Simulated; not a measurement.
Correlation energies from several functionals, in hartree. Species: Ta43+ [Ar] 3d10 4s2; Yb [Xe] 4f14 6s2; Ir4+ [Xe] 4f14 5d5; Dy33+ [Ar] 3d10 4s2 4p3. Method: non-relativistic Kohn-Sham, PBE, spin-polarised, spherical densities, point nucleus; computed with a radial shooting solver on a logarithmic mesh with Libxc functionals. Every spin shell is full or empty, so the densities are truly spherical. Functionals are evaluated on that one density, not self-consistently.

functional    Ta43+       Yb     Ir4+    Dy33+
PW92        -3.7731  -7.1096  -7.7160  -3.9066
VWN5        -3.7857  -7.1392  -7.7485  -3.9211
PZ          -3.7854  -7.1132  -7.7155  -3.9089
PBE         -1.7183  -4.1272  -4.5042  -1.8507
PBEsol      -1.9848  -4.6353  -5.0445  -2.1358
LYP         -1.6965  -3.7358  -3.9843  -1.8253
P86         -2.2165  -4.6532  -5.0567  -2.2774
PW91        -1.9603  -4.4351  -4.8413  -2.0891
OP (B88)    -1.6630  -3.6472  -3.9052  -1.7669
TPSS        -1.7228  -4.1278  -4.5006  -1.8544
revTPSS     -1.7350  -4.1678  -4.5354  -1.8690
r2SCAN      -1.7505  -4.2156  -4.5450  -1.8895
B95         -2.4788  -5.1153  -5.6043  -2.5829
Tao-Mo      -1.6601  -4.0284  -4.4014  -1.7865

Time and hardware: 4 timed runs behind this needed 0.13 to 0.3 s of wall time each, on one thread (processor not recorded).
